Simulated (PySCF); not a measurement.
Compound: C9H13S (charge +1).
SMILES: `CC(C)(C)c1ccc[s+]c1`

Level of theory: PBE0-D3(BJ)/def2-SVP geometry optimisation, gas phase (PySCF).

Take the most abundant isotopes and a rigid rotor. 

Question: Give the principal moments of inertia and the rotational constants in cm⁻¹.

Answer: Ia = 232.16, Ib = 645.30, Ic = 765.37 u·Å²; 505379 MHz·u·Å²/I gives 2177, 783.2 and 660.3 MHz, that is A = 0.07261, B = 0.02612, C = 0.02203 cm⁻¹.

Question: What kind of rotor is it?

Answer: An asymmetric top; Ray's κ = -0.838.

Question: Is it planar, by Δ = Ic − Ia − Ib?

Answer: Not planar: Δ = Ic − Ia − Ib = -112.08 u·Å². For a rigid frame Δ = −2 Σ m c², so Σ m c² = 56.04 u·Å² lies off the ab plane: 17.85 from hydrogen and 38.20 from heavier atoms. The atom farthest from that plane is 2.18 Å away.

Question: Give the other two planar moments, Paa and Pbb, and the rms extents of the mass along the axes.

Answer: Paa = Σ m a² = (Ib + Ic − Ia)/2 = 589.26 and Pbb = Σ m b² = (Ia + Ic − Ib)/2 = 176.12 u·Å². With the mass M = 153.07 u, the rms extents √(P/M) along a, b and c are 1.96, 1.07, 0.61 Å.

Question: Give the coordinates in the principal-axis frame, origin at the centre of mass.

Answer: The sense of each axis is arbitrary; atoms in the order of the calculation.
```tsv
atom	mass (u)	a (Å)	b (Å)	c (Å)
C1	12.000	-2.405	-0.593	1.268
C2	12.000	-1.853	0.078	0.000
C3	12.000	-2.266	1.550	-0.006
C4	12.000	-2.418	-0.607	-1.254
C5	12.000	-0.335	-0.088	-0.004
C6	12.000	0.226	-1.381	-0.004
C7	12.000	1.593	-1.658	-0.001
C8	12.000	2.560	-0.670	0.003
S9	31.972	2.195	0.968	0.000
C10	12.000	0.511	1.013	-0.004
H11	1.008	-3.500	-0.489	1.288
H12	1.008	-2.180	-1.670	1.308
H13	1.008	-2.005	-0.123	2.179
H14	1.008	-1.914	2.085	0.890
H15	1.008	-3.363	1.617	-0.007
H16	1.008	-1.912	2.079	-0.904
H17	1.008	-2.190	-1.683	-1.288
H18	1.008	-2.032	-0.144	-2.175
H19	1.008	-3.514	-0.508	-1.261
H20	1.008	-0.455	-2.235	-0.006
H21	1.008	1.925	-2.699	0.000
H22	1.008	3.631	-0.899	0.007
H23	1.008	0.120	2.034	-0.006
```

Question: Which types of transition are allowed, and where do some lines up to J = 2 fall?

Answer: The dipole components (about the centre of mass, as the species is charged) are |μa| = 2.85 D, |μb| = 1.10 D, |μc| = 0.00 D; the mirror of this Cs structure is the ab plane, so μc vanishes by symmetry and there are no c-type lines. The squared components, which scale the intensities, stand as 1.00 : 0.15 (a : b). Some lines, for components of 0.1 D or more:

```tsv
type	branch	J(Ka,Kc)	MHz	lower level (cm⁻¹)
a	Q	2(1,1) ← 2(1,2)	369	0.187
a	R	1(0,1) ← 0(0,0)	1443	0.000
b	R	2(0,2) ← 1(1,1)	1485	0.095
b	Q	1(1,0) ← 1(0,1)	1517	0.048
b	Q	2(1,1) ← 2(0,2)	1647	0.144
a	R	2(1,2) ← 1(1,1)	2764	0.095
b	R	1(1,1) ← 0(0,0)	2837	0.000
a	R	2(0,2) ← 1(0,1)	2879	0.048
a	R	2(1,1) ← 1(1,0)	3010	0.099
b	R	2(1,2) ← 1(0,1)	4158	0.048
b	Q	2(2,0) ← 2(1,1)	4189	0.199
b	Q	2(2,1) ← 2(1,2)	4550	0.187
b	R	2(2,1) ← 1(1,0)	7191	0.099
b	R	2(2,0) ← 1(1,1)	7322	0.095
```

Question: Estimate the classical rotational partition function at 50 K, 298.15 K and 500 K.

Answer: Point group Cs, symmetry number σ = 1; q = (√π/σ)·√((kT/h)³/(ABC)), k/h = 20836.6 MHz/K: 56200 at 50 K, 818000 at 298.15 K, 1780000 at 500 K.

No frequency check. Constants of a rigid frame at the computed geometry: no zero-point averaging, no centrifugal distortion. A rigid rotor knows nothing of internal rotation, which can split or shift real lines.

Shape of the structure used: `[CH3:1][C:2]([CH3:3])([CH3:4])[c:5]1[cH:6][cH:7][cH:8][s+:9][cH:10]1`: C1–C2–C5–C6 60°.

Cost: the PBE0-D3(BJ)/def2-SVP geometry optimisation behind this (23 atoms in its input) took 5.7 min of wall time on one thread of Arm Neoverse V1, with a peak memory of 1 GiB. The host was shared with other jobs, which can slow a run.
